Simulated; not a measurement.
# Molecular dynamics, step by step

C₂H₇NSi (SMILES CC#N.[SiH4]), closed shell, PBE0-D4/def2-SVP. Settings (timestep in fs, temperature in K, friction in 1/fs; T counts 33 degrees of freedom, while the starting velocities carry no drift of the centre of mass, so T starts below the set value):

```yaml
hamiltonian: {xc: pbe0, dispersion: d4}
md: {n_steps: 80, timestep: 0.25, temperature: 500, ensemble: nvt_langevin, seed: 954, friction: 0.01, initial_velocities: maxwell_boltzmann}
```

Start (the SMILES describes the start alone):

C1  (-0.668, 0.111, -2.861)
C2  (-0.336, 0.058, -1.452)
N3  (-0.073, 0.016, -0.335)
H4  (-1.748, 0.188, -2.988)
H5  (-0.195, 0.978, -3.324)
H6  (-0.317, -0.793, -3.362)
Si7  (0.663, -0.111, 2.847)
H8  (-0.781, 0.196, 2.714)
H9  (0.999, -0.169, 4.298)
H10  (1.482, 0.955, 2.221)
H11  (0.974, -1.429, 2.243)
(Å)

```
step  time (fs)  potential energy less the start (meV)  kinetic energy (meV)  T (K)
   0       0.00                                    0.0                 646.3    455
   5       1.25                                   77.0                 542.5    382
  10       2.50                                  190.2                 432.5    304
  15       3.75                                  230.0                 417.3    294
  20       5.00                                  214.4                 411.2    289
  25       6.25                                  210.0                 373.1    262
  30       7.50                                  236.9                 366.8    258
  35       8.75                                  277.1                 327.1    230
  40      10.00                                  306.2                 282.6    199
  45      11.25                                  274.4                 354.2    249
  50      12.50                                  188.3                 455.2    320
  55      13.75                                  136.3                 539.0    379
  60      15.00                                  154.1                 441.8    311
  65      16.25                                  210.8                 358.8    252
  70      17.50                                  224.2                 375.0    264
  75      18.75                                  176.5                 460.3    324
  80      20.00                                  144.8                 498.3    350
```

Step 30, positions (Å) and forces (eV/Å):

```json
{"atom": "C1", "x": "-0.725", "y": "0.076", "z": "-2.841", "Fx": "2.551", "Fy": "1.032", "Fz": "0.458"}
{"atom": "C2", "x": "-0.350", "y": "0.050", "z": "-1.418", "Fx": "-0.352", "Fy": "0.037", "Fz": "0.031"}
{"atom": "N3", "x": "0.003", "y": "0.038", "z": "-0.313", "Fx": "-0.225", "Fy": "0.025", "Fz": "-0.462"}
{"atom": "H4", "x": "-1.782", "y": "0.180", "z": "-3.049", "Fx": "-0.426", "Fy": "-0.200", "Fz": "-0.076"}
{"atom": "H5", "x": "-0.127", "y": "0.934", "z": "-3.274", "Fx": "-0.920", "Fy": "-0.341", "Fz": "0.277"}
{"atom": "H6", "x": "-0.189", "y": "-0.763", "z": "-3.299", "Fx": "-0.656", "Fy": "-0.519", "Fz": "-0.236"}
{"atom": "Si7", "x": "0.669", "y": "-0.091", "z": "2.818", "Fx": "0.667", "Fy": "-0.589", "Fz": "-1.045"}
{"atom": "H8", "x": "-0.798", "y": "0.194", "z": "2.662", "Fx": "0.218", "Fy": "0.020", "Fz": "0.325"}
{"atom": "H9", "x": "1.169", "y": "-0.370", "z": "4.198", "Fx": "-0.316", "Fy": "0.279", "Fz": "0.226"}
{"atom": "H10", "x": "1.506", "y": "1.036", "z": "2.219", "Fx": "-0.367", "Fy": "-0.395", "Fz": "0.281"}
{"atom": "H11", "x": "0.985", "y": "-1.410", "z": "2.097", "Fx": "-0.176", "Fy": "0.650", "Fz": "0.222"}
```

Step 35, positions (Å) and forces (eV/Å):

```tsv
atom	x	y	z	Fx	Fy	Fz
C1	-0.726	0.071	-2.838	1.437	1.219	0.720
C2	-0.354	0.048	-1.414	-0.269	-0.021	0.145
N3	0.014	0.042	-0.312	-0.327	0.036	-0.641
H4	-1.794	0.165	-3.067	0.025	-0.175	0.123
H5	-0.142	0.922	-3.261	-0.662	0.037	0.078
H6	-0.211	-0.752	-3.304	-0.238	-1.053	-0.440
Si7	0.669	-0.089	2.814	0.820	-0.572	-1.271
H8	-0.814	0.198	2.676	0.470	-0.028	0.314
H9	1.184	-0.391	4.190	-0.358	0.301	0.132
H10	1.524	1.068	2.221	-0.624	-0.709	0.427
H11	0.996	-1.418	2.061	-0.274	0.965	0.412
```

Step 40, positions (Å) and forces (eV/Å):

```json
{"atom": "C1", "x": "-0.726", "y": "0.067", "z": "-2.834", "Fx": "0.272", "Fy": "0.970", "Fz": "0.845"}
{"atom": "C2", "x": "-0.358", "y": "0.046", "z": "-1.408", "Fx": "-0.206", "Fy": "-0.089", "Fz": "0.062"}
{"atom": "N3", "x": "0.025", "y": "0.047", "z": "-0.311", "Fx": "-0.386", "Fy": "0.043", "Fz": "-0.664"}
{"atom": "H4", "x": "-1.809", "y": "0.148", "z": "-3.083", "Fx": "0.561", "Fy": "-0.127", "Fz": "0.364"}
{"atom": "H5", "x": "-0.163", "y": "0.911", "z": "-3.248", "Fx": "-0.312", "Fy": "0.482", "Fz": "-0.172"}
{"atom": "H6", "x": "-0.239", "y": "-0.754", "z": "-3.316", "Fx": "0.030", "Fy": "-1.230", "Fz": "-0.455"}
{"atom": "Si7", "x": "0.669", "y": "-0.088", "z": "2.809", "Fx": "0.768", "Fy": "-0.462", "Fz": "-1.335"}
{"atom": "H8", "x": "-0.830", "y": "0.203", "z": "2.694", "Fx": "0.708", "Fy": "-0.083", "Fz": "0.297"}
{"atom": "H9", "x": "1.194", "y": "-0.415", "z": "4.179", "Fx": "-0.373", "Fy": "0.316", "Fz": "0.098"}
{"atom": "H10", "x": "1.529", "y": "1.093", "z": "2.230", "Fx": "-0.746", "Fy": "-0.874", "Fz": "0.484"}
{"atom": "H11", "x": "1.001", "y": "-1.411", "z": "2.031", "Fx": "-0.317", "Fy": "1.055", "Fz": "0.478"}
```

Last step (80):

| atom | x (Å) | y (Å) | z (Å) |
| --- | --- | --- | --- |
| C1 | -0.7346 | 0.0378 | -2.8026 |
| C2 | -0.3678 | 0.0384 | -1.3874 |
| N3 | 0.0979 | 0.0891 | -0.3313 |
| H4 | -1.8342 | 0.0528 | -2.8964 |
| H5 | -0.3693 | 0.9222 | -3.3417 |
| H6 | -0.4781 | -0.8706 | -3.2905 |
| Si7 | 0.6807 | -0.0813 | 2.7488 |
| H8 | -0.7816 | 0.0647 | 2.8002 |
| H9 | 1.1654 | -0.4628 | 4.1184 |
| H10 | 1.3553 | 1.1761 | 2.3784 |
| H11 | 1.0301 | -1.1826 | 1.8331 |

Hardware: 4 CPU threads of an AMD EPYC 9R45, shared host. Wall time about 32 s.
